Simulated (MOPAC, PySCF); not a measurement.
cyclo-B6N6, neutral singlet in the gas phase. The multiplicity was assumed; other spin states weren't computed. The geometry has D6h symmetry (within 0.05 Å) and had no frequency check at the DFT level, so a distortion to lower symmetry isn't ruled out.

Cartesian coordinates (Å):
```xyz
12

B      2.3473    -0.0037     0.0019
N      2.2860     1.3149    -0.0029
B      1.1770     2.0309    -0.0065
N      0.0043     2.6370    -0.0097
B     -1.1703     2.0346    -0.0084
N     -2.2816     1.3221    -0.0067
B     -2.3473     0.0037    -0.0019
N     -2.2859    -1.3149     0.0030
B     -1.1770    -2.0310     0.0066
N     -0.0043    -2.6371     0.0099
B      1.1703    -2.0347     0.0084
N      2.2815    -1.3221     0.0065
```
Charge 0, multiplicity 1.

All levels are single points at this geometry (CAM-B3LYP-D3(BJ)/def2-SVP); Pople sets use spherical d functions. Orbital energies aren't observables, and empty levels follow the basis.

```json
[
 {"level": "CAM-B3LYP-D3(BJ)/def2-SVP in PySCF", "HOMO (eV)": "-8.90", "LUMO (eV)": "-0.23", "gap (eV)": "8.67", "dipole (D)": "0.00", "vertical IE, Delta-SCF (eV)": "9.67"},
 {"level": "PBE-D3(BJ)/def2-SVP in PySCF", "HOMO (eV)": "-6.49", "LUMO (eV)": "-2.22", "gap (eV)": "4.27", "dipole (D)": "0.00", "vertical IE, Delta-SCF (eV)": "8.92"},
 {"level": "PBE0-D3(BJ)/def2-SVP in PySCF", "HOMO (eV)": "-7.73", "LUMO (eV)": "-1.35", "gap (eV)": "6.38", "dipole (D)": "0.00", "vertical IE, Delta-SCF (eV)": "9.41"},
 {"level": "B3LYP/6-31G* in PySCF", "HOMO (eV)": "-7.22", "LUMO (eV)": "-1.26", "gap (eV)": "5.96", "dipole (D)": "0.00", "vertical IE, Delta-SCF (eV)": "9.09"},
 {"level": "PBE/6-31G* in PySCF", "HOMO (eV)": "-6.30", "LUMO (eV)": "-2.01", "gap (eV)": "4.29", "dipole (D)": "0.00", "vertical IE, Delta-SCF (eV)": "8.76"},
 {"level": "HF/6-31G* in PySCF", "HOMO (eV)": "-10.44", "LUMO (eV)": "2.70", "gap (eV)": "13.14", "dipole (D)": "0.00", "vertical IE, Delta-SCF (eV)": "–"},
 {"level": "AM1 in MOPAC", "HOMO (eV)": "-9.78", "LUMO (eV)": "-1.56", "gap (eV)": "8.22", "dipole (D)": "0.00", "vertical IE, Delta-SCF (eV)": "–"},
 {"level": "PM3 in MOPAC", "HOMO (eV)": "-8.37", "LUMO (eV)": "-1.67", "gap (eV)": "6.69", "dipole (D)": "0.00", "vertical IE, Delta-SCF (eV)": "–"},
 {"level": "PM6 in MOPAC", "HOMO (eV)": "-9.19", "LUMO (eV)": "-0.91", "gap (eV)": "8.28", "dipole (D)": "0.00", "vertical IE, Delta-SCF (eV)": "–"}
]
```
